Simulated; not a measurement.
A set of 12 reactions (ligand exchange), with CCSD(T)/CBS values in kJ/mol:

| reaction | ΔE |
| --- | --- |
| `C[S][SnH2][CH3]` + HCl → `C[S][SnH2][Cl]` + CH₄ | -115.6 |
| `CCB(O)OC` + HBr → `CCB(O)Br` + CH₃OH | 51.4 |
| `F[SiH2][CH2][GeH3]` + `N[SiH](F)F` → `F[SiH2]N[SiH](F)F` + `[CH3][GeH3]` | -64.2 |
| `B[SiH](C)BF` + H₂S → `B[SiH](C)S` + `BF` | -84.1 |
| `OB(O)[O][Zn][F]` + HBr → `[F][Zn][Br]` + `OB(O)O` | -113.0 |
| `O[SiH2]N[SiH2]Cl` + NH₃ → `N[SiH2]N[SiH2]O` + HCl | 49.3 |
| `F[SiH2]F` + `[SiH3]N[SiH3]` → `F[SiH2]N([SiH3])[SiH3]` + H–F | 67.9 |
| `NB[SiH2]Cl` + H₂S → `NBS` + `[SiH3]Cl` | -78.9 |
| `N#C[O][GaH2]` + `N=CO` → `O/C=[N]/[GaH2]` + `N#CO` | 65.6 |
| `O[Si](F)(F)[SiH3]` + `N[SiH](O)F` → `O[SiH](F)N[Si](O)(F)F` + SiH₄ | -92.6 |
| `[F][SnH]([Cl])[Br]` + HBr → `[F][SnH]([Br])[Br]` + HCl | -16.0 |
| `O[SiH2]OC=S` + `O[SiH](Cl)Cl` → `O[SiH2]O[SiH](Cl)Cl` + `OC=S` | -26.7 |

Calculated with an electronic-structure code (gas phase, PBE0-D4/def2-TZVP geometries, no zero-point term in ΔE). CCSD(T)/CBS adds triple-zeta CCSD(T) − MP2 to the extrapolated MP2 energy (def2 sets, frozen cores). This one scheme is used for every species. Functionals use def2-TZVPP. B3LYP here is the variant with VWN-RPA as its local correlation; programs differ in this. def2 core potentials past Kr. For Br, Ga, Ge, Sn outer-core shells are correlated without core-valence functions, which leaves a few kJ/mol of doubt a bond. Scalar relativity is left out up to krypton. Each species was taken in one conformer, which may not be the lowest.

Question: Give the mean, mean absolute and largest difference (level minus CCSD(T)/CBS, kJ/mol) for: PBE-D4, PBE0-D4, B3LYP-D4, ωB97X-V, ωB97M-V, B2PLYP, PBE, HF/def2-TZVPP, MP2/def2-TZVPP, CCSD/def2-TZVPP, HF/def2-QZVPP, MP2/def2-QZVPP, SCS-MP2/def2-QZVPP, CCSD/CBS(def2). (An estimate is asked.)

Answer: the program gave:
| level | mean | mean absolute | largest |
| --- | --- | --- | --- |
| PBE-D4 | 3.8 | 5.6 | 21.3 |
| PBE0-D4 | 1.1 | 3.3 | 11.5 |
| B3LYP-D4 | 1.0 | 3.2 | -9.0 |
| ωB97X-V | 1.8 | 2.7 | 6.3 |
| ωB97M-V | 0.4 | 2.2 | 5.1 |
| B2PLYP | 1.5 | 3.9 | 14.1 |
| PBE | 5.2 | 6.7 | 25.9 |
| HF/def2-TZVPP | -2.6 | 11.9 | 28.5 |
| MP2/def2-TZVPP | -1.1 | 3.9 | 9.2 |
| CCSD/def2-TZVPP | 1.7 | 3.6 | 7.0 |
| HF/def2-QZVPP | -2.5 | 12.4 | 29.7 |
| MP2/def2-QZVPP | -2.2 | 3.2 | -11.0 |
| SCS-MP2/def2-QZVPP | -1.0 | 3.5 | -9.3 |
| CCSD/CBS(def2) | -0.2 | 1.5 | 4.2 |

The largest T1 diagnostic in the set is 0.018, for `OC=S` (customary mark 0.02).

CCSD(T)/CBS is a level of theory with its own doubt, and the functionals carry their triple-zeta basis error, so these figures describe this set and don't rank the functionals.

Wall-clock times of runs on species here (2 to 15 atoms): PBE-D4/def2-TZVPP single point (43 runs), 0.2 to 10 s each on 2 to 4 threads, plus one NVIDIA H100 GPU for 3 of the runs; B97M-V/def2-TZVPP single point (36 runs), 0.45 to 23 s each on 2 to 4 threads; CCSD(T)/def2-QZVPP single point (20 runs), 0.75 s to 9.2 min each on 2 to 4 threads, plus one NVIDIA H100 GPU for 7 of the runs; PBE0-D4/def2-TZVP vibrational analysis (35 runs), 1.2 s to 5.9 min each on 2 to 4 threads, plus one NVIDIA H100 GPU for one of the runs. They ran on various AMD EPYC, Arm Neoverse and Intel Xeon processors (where recorded). Some hosts and some GPUs were shared, so the times are rough. The program was a development build.
